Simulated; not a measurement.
PBE against PBE0 for Si(Me)(OEt)2H. Each level is taken at its own relaxed geometries (where no basis is named, def2-SVP; DFT functionals carry a dispersion term only where D3 is named).

The structure compared is the lowest at PBE0 among those that both levels reach and that pass the checks made (modes over 15 cm⁻¹, clear bonding, no singlet with degenerate open orbitals and, where defined, T1 under 0.022 for singlets or 0.03 for open shells and <S²> within 0.1 of the pure value). Its geometry at PBE:

```xyz
22

Si     0.1341    -1.2235     0.4013
C     -0.6919    -2.5244    -0.6630
O     -0.9722    -0.1904     1.1358
C     -1.9758     0.5387     0.4372
C     -2.6439     1.5188     1.3887
O      1.1730    -0.3925    -0.6280
C      2.1087     0.5856    -0.1846
C      3.0714     0.9167    -1.3140
H      0.8969    -1.7883     1.5645
H     -1.1976    -2.0638    -1.5357
H     -1.4473    -3.0886    -0.0794
H      0.0576    -3.2445    -1.0491
H     -1.5326     1.0872    -0.4279
H     -2.7383    -0.1597     0.0152
H     -3.0985     0.9809     2.2447
H     -3.4403     2.0903     0.8701
H     -1.9027     2.2374     1.7927
H      1.5733     1.5067     0.1468
H      2.6736     0.2117     0.7037
H      2.5200     1.3021    -2.1953
H      3.8022     1.6871    -0.9943
H      3.6300     0.0126    -1.6296
```
Charge 0, spin multiplicity 1.

```
quantity                                                 PBE  r2SCAN        PBE0
----------------------------------------------------  ------  ------  ----------
mean C–C bond of the singlet (Å)                       1.521   1.513  (withheld)
mean C–H bond of the singlet (Å)                       1.111   1.103  (withheld)
mean C–Si bond of the singlet (Å)                      1.873   1.859  (withheld)
mean O–C bond of the singlet (Å)                       1.424   1.420  (withheld)
mean O–Si bond of the singlet (Å)                      1.682   1.667  (withheld)
mean Si–H bond of the singlet (Å)                      1.501   1.489  (withheld)
highest mode of the singlet (cm⁻¹)                      3083    3148  (withheld)
harmonic zero-point energy of the singlet (kcal/mol)  114.10  117.20  (withheld)
```

**Question.** Estimate the withheld PBE0 values from the levels shown.

**Answer.** 
- mean C–C bond of the singlet (Å), PBE0: 1.511
- mean C–H bond of the singlet (Å), PBE0: 1.103
- mean C–Si bond of the singlet (Å), PBE0: 1.860
- mean O–C bond of the singlet (Å), PBE0: 1.408
- mean O–Si bond of the singlet (Å), PBE0: 1.665
- mean Si–H bond of the singlet (Å), PBE0: 1.490
- highest mode of the singlet (cm⁻¹), PBE0: 3171
- harmonic zero-point energy of the singlet (kcal/mol), PBE0: 118.01

PBE − PBE0: mean C–C bond of the singlet (Å) +0.009; mean C–H bond of the singlet (Å) +0.009; mean C–Si bond of the singlet (Å) +0.012; mean O–C bond of the singlet (Å) +0.016; mean O–Si bond of the singlet (Å) +0.018; mean Si–H bond of the singlet (Å) +0.011; highest mode of the singlet (cm⁻¹) -87; harmonic zero-point energy of the singlet (kcal/mol) -3.91.

Singlets are unrestricted at PBE, r2SCAN, PBE0. Only some starts were tried; other isomers or loose complexes may lie lower. Multiplicity 3 is left out (loose pieces at PBE0). Multiplicity 5 is left out (unconverged or unlike at the two levels, or too high above the lowest end found). Modes are matched by rank, not by symmetry. 

PBE0 is itself an approximate functional, so these are differences between two approximations. Differences are taken before rounding.
Bonds are judged by distance (1.2 times the sum of covalent radii, 1.32 for bridging hydrogen, 1.5 where pieces are held stiffly; atoms across a flat four-ring of two O, N, S or halogen bridges, and doubly bridged s-block atoms, are not joined).
